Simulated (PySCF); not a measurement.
Isomers of C3H6BrFSi, mass 167.941 u with the commonest isotopes. Method: PBE0-D3(BJ)/def2-SVP geometry optimisation, gas phase (PySCF). One conformer each, none proved a minimum here; rigid rotors.

Task: Order these by dipole moment, largest first.
A. `[F:1][Si@@H:2]([Br:3])[CH:4]1[CH2:5][CH2:6]1` with F1–Si2–C4–C5 90°
B. `[CH3:1]/[C:2]([F:3])=[CH:4]/[SiH2:5][Br:6]` with C2–C4–Si5–Br6 177°
C. `[CH2:1]=[CH:2][CH2:3][Si@@H:4]([F:5])[Br:6]` with C1–C2–C3–Si4 -102°, C2–C3–Si4–F5 -179°

Result: B (2.97 D), A (2.63 D), C (1.92 D).

Task: Order these by rotational constant C, largest first.
A. `[F:1][Si@@H:2]([Br:3])[CH:4]1[CH2:5][CH2:6]1` with F1–Si2–C4–C5 90°
B. `[CH2:1]=[CH:2][CH2:3][Si@@H:4]([F:5])[Br:6]` with C1–C2–C3–Si4 -102°, C2–C3–Si4–F5 -179°
C. `[CH3:1]/[C:2]([F:3])=[CH:4]/[SiH2:5][Br:6]` with C2–C4–Si5–Br6 177°

Result: A (839.0 MHz), B (820.7 MHz), C (573.6 MHz).

Task: Order these by rotational constant A, largest first.
A. `[CH2:1]=[CH:2][CH2:3][Si@@H:4]([F:5])[Br:6]` with C1–C2–C3–Si4 -102°, C2–C3–Si4–F5 -179°
B. `[F:1][Si@@H:2]([Br:3])[CH:4]1[CH2:5][CH2:6]1` with F1–Si2–C4–C5 90°
C. `[CH3:1]/[C:2]([F:3])=[CH:4]/[SiH2:5][Br:6]` with C2–C4–Si5–Br6 177°

Result: C (6158 MHz), B (3075 MHz), A (2383 MHz).

| SMILES | point group | Ia (u·Å²) | Ib (u·Å²) | Ic (u·Å²) | κ | μa (D) | μb (D) | μc (D) |
| --- | --- | --- | --- | --- | --- | --- | --- | --- |
| C/C(F)=C/[SiH2]Br | near Cs | 82.07 | 808.35 | 881.09 | -0.98 | 2.69 | 1.27 | 0.05 |
| C=CC[Si@@H](F)Br | C1 | 212.05 | 445.52 | 615.76 | -0.60 | 1.88 | 0.34 | 0.06 |
| F[Si@@H](Br)C1CC1 | C1 | 164.36 | 471.11 | 602.37 | -0.79 | 2.27 | 1.32 | 0.17 |

Time and hardware: 3 timed runs behind this (PBE0-D3(BJ)/def2-SVP geometry optimisation; inputs of 12 atoms) took 55 s to 2.1 min of wall time each, on one thread of Arm Neoverse V1. The hosts were shared with other jobs.
